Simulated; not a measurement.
`C[NH][GeH]([F])[F]`. Total charge 0; spin multiplicity 1.

Z-matrix (Å, degrees):
```
C
N 1 1.454
H 1 1.091 2 109.4
H 1 1.096 2 113.5 3 -120.7
H 1 1.093 2 110.0 3 117.5
Ge 2 1.791 1 122.0 3 37.9
H 2 1.008 1 113.9 3 -175.6
F 6 1.733 2 113.2 1 58.4
F 6 1.724 2 106.6 1 -52.7
H 6 1.523 2 114.8 1 -176.4
```

List the harmonic frequencies (cm⁻¹, unscaled) at PBE0-D4/def2-TZVP. (An estimate is asked.)

The calculation gave: 62, 120, 153, 237, 258, 334, 451, 666, 701, 724, 729, 737, 1101, 1135, 1144, 1404, 1461, 1491, 1513, 2231, 3027, 3093, 3132, 3619.

Is this a minimum?

Yes, all 24 modes are real.

Give the ideal-gas thermochemistry at 298.15 K and 1 bar (rigid rotor, harmonic oscillator; point group C1, symmetry number 1).

Zero-point energy 176.6 kJ/mol; H(298) − E = 198.1 kJ/mol; entropy 355.7 J/(mol·K), of which translation 170.6, rotation 112.5, vibration 72.6; G(298) − E = 92.0 kJ/mol. Modes under 100 cm⁻¹ are hindered rotations or soft bends, so the harmonic entropy is rough.

Wall times of runs on this molecule (10 atoms): PBE0-D4/def2-TZVP relaxation, 18 s; PBE0-D4/def2-TZVP vibrational analysis, 87 s. They ran on 4 threads of Intel Xeon Platinum 8581C. The hosts were shared, and the program was a development build.
